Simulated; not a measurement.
Reactions of `[AlH2][NH][SiH2][GeH3]`.

Gas-phase electronic energies from the program, PBE0-D4/def2-TZVP geometries. CBS: MP2 limit from def2 TZ/QZ plus the TZ coupled-cluster correction, frozen cores. This one scheme is used for every species, atoms too. Open shells (•) are unrestricted, without spin–orbit coupling. Spin–orbit coupling would lower the free atoms: a little for Al, Si; clearly for Ge. For Ge, Se outer-core shells are correlated without core-valence functions, so the limit isn't a true one: a few kJ/mol of doubt a bond, and 10 to 20 or more in all where bonds break to atoms. Scalar relativity is left out up to krypton. Each species was taken in one conformer, which may not be the lowest.

Task: Order these by ΔE at CCSD(T)/CBS, lowest first. (An estimate is asked.)
A. `[AlH2][NH][SiH2][GeH3]` + `B[SiH2][SiH2][SiH3]` → `[SiH3][SiH2][SiH2][SiH2][GeH3]` + `B[NH][AlH2]`
B. `[AlH2][NH][SiH2][GeH3]` → Al• + Ge• + 8 H• + N• + Si•
C. `[AlH2][NH][SiH2][GeH3]` + `N[SiH3]` → `[SiH3][NH][GeH3]` + `[AlH2][NH][SiH3]`
D. `[AlH2][NH][SiH2][GeH3]` + disilane → `[SiH3][SiH2][SiH2][GeH3]` + `[NH2][AlH2]`
E. `[AlH2][NH][SiH2][GeH3]` + `CNCO` → `O[SiH2][NH][AlH2]` + `CN[CH2][GeH3]`
F. `[AlH2][NH][SiH2][GeH3]` + CH₃OH → `CO[SiH2][GeH3]` + `[NH2][AlH2]`
G. `[AlH2][NH][SiH2][GeH3]` + H₂Se → `[AlH2][SeH]` + `N[SiH2][GeH3]`
H. `[AlH2][NH][SiH2][GeH3]` + H₂ → `[AlH2][NH][SiH3]` + GeH₄

Result: E (-32.3 kcal/mol), A (-26.4 kcal/mol), F (-7.6 kcal/mol), G (-4.5 kcal/mol), H (-1.1 kcal/mol), C (+1.3 kcal/mol), D (+8.0 kcal/mol), B (+834.7 kcal/mol).

Largest T1 diagnostic: 0.018, for Al•.

Wall times of runs on species here (2 to 17 atoms): PBE0-D4/def2-TZVP relaxation (20 runs), 0.15 to 44 s each on 2 to 8 threads, plus one NVIDIA H100 GPU for one of the runs; PBE0-D4/def2-TZVP vibrational analysis (18 runs), 0.15 s to 3.2 min each on 2 to 8 threads. They ran on various AMD EPYC, Arm Neoverse and Intel Xeon processors (where recorded). Some hosts and some GPUs were shared, and the program was a development build.
